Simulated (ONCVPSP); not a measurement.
## hafnium: ONCV pseudisation with BLYP, scalar-relativistic reference atom.

Input for ONCVPSP 4.0.1:

```
# ATOM AND REFERENCE CONFIGURATION
# atsym  z   nc   nv     iexc    psfile
  Hf 72.00   10    4  -106131      upf
#
#   n    l    f
    1    0    2.00
    2    0    2.00
    2    1    6.00
    3    0    2.00
    3    1    6.00
    3    2   10.00
    4    0    2.00
    4    1    6.00
    4    2   10.00
    4    3   14.00
    5    0    2.00
    5    1    6.00
    5    2    2.00
    6    0    1.00
#
# PSEUDOPOTENTIAL AND OPTIMIZATION
# lmax
    2
#
#   l,   rc,      ep,       ncon, nbas, qcut
    0    1.75    0.00    4    6    8.70
    1    2.20    0.00    4    8    6.00
    2    2.00    0.00    4    7    5.30
#
# LOCAL POTENTIAL
# lloc, lpopt,  rc(5),   dvloc0
    4    5    1.45    0.00
#
# VANDERBILT-KLEINMAN-BYLANDER PROJECTORs
# l, nproj, debl
    0    2    2.60
    1    2    1.50
    2    2    0.50
#
# MODEL CORE CHARGE
# icmod, fcfact, rcfact
    3    3.25    1.35
#
# LOG DERIVATIVE ANALYSIS
# epsh1, epsh2, depsh
   -4.00    5.00    0.02
#
# OUTPUT GRID
# rlmax, drl
    6.00    0.01
#
# TEST CONFIGURATIONS
# ncnf
    4
# nvcnf
#   n    l    f
    4
    5    0    2.00
    5    1    6.00
    5    2    2.00
    6    0    2.00
#
    4
    5    0    2.00
    5    1    6.00
    5    2    2.00
    6    0    0.00
#
    4
    5    0    2.00
    5    1    6.00
    5    2    1.00
    6    0    0.00
#
    5
    5    0    2.00
    5    1    6.00
    5    2    1.00
    6    0    2.00
    6    1    1.00
#
```

Command:

```bash
oncvpsp.x < Hf.dat > Hf.out
```

Output (shortened: citation, most of the input echo, consistency checks and plot data are left out):

```
ONCVPSP  (Optimized Norm-Conservinng Vanderbilt PSeudopotential)
scalar-relativistic version 4.0.1

test_data: must have ncon+3 <= nbas <= ncon+5, l=   0
 for nproj=2
ERROR: test_data found   1 ERROR; stopping
```

The run stopped because the input breaks a rule of the program on the basis size: nbas must lie between ncon + 3 and ncon + 5.

The run took about 0.01 s on one core of a shared server CPU.
